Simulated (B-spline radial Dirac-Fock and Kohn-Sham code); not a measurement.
**Form factor and incoherent scattering function of Np⁷¹⁺**

System: the Np⁷¹⁺ ion, [Ar] 3d4.

The computed values come from an atomic code on a B-spline grid: Dirac-Fock orbitals of the configuration average with a finite nucleus. f₀ is the Fourier transform of the spherical electron density, S the Waller-Hartree incoherent function, and s = sin θ/λ.

```tsv
s (Å⁻¹)	f₀	S
0	22.000	0.000
0.05	21.995	0.005
0.1	21.979	0.020
0.15	21.953	0.046
0.2	21.916	0.081
0.25	21.869	0.126
0.3	21.812	0.181
0.35	21.745	0.246
0.4	21.668	0.320
0.45	21.581	0.403
0.5	21.485	0.495
0.6	21.263	0.705
0.7	21.006	0.948
0.8	20.715	1.221
0.9	20.392	1.521
1	20.040	1.845
1.1	19.662	2.190
1.2	19.260	2.553
1.4	18.395	3.320
1.6	17.471	4.124
1.8	16.509	4.943
2	15.533	5.759
2.5	13.155	7.703
3	11.044	9.423
3.5	9.322	10.888
4	8.004	12.118
5	6.336	14.022
6	5.404	15.429
```

f₀ starts at the number of electrons, 22, and has fallen to half at s ≈ 3.01 Å⁻¹. The sum of ⟨r²⟩ over the electrons is 0.2846 bohr².
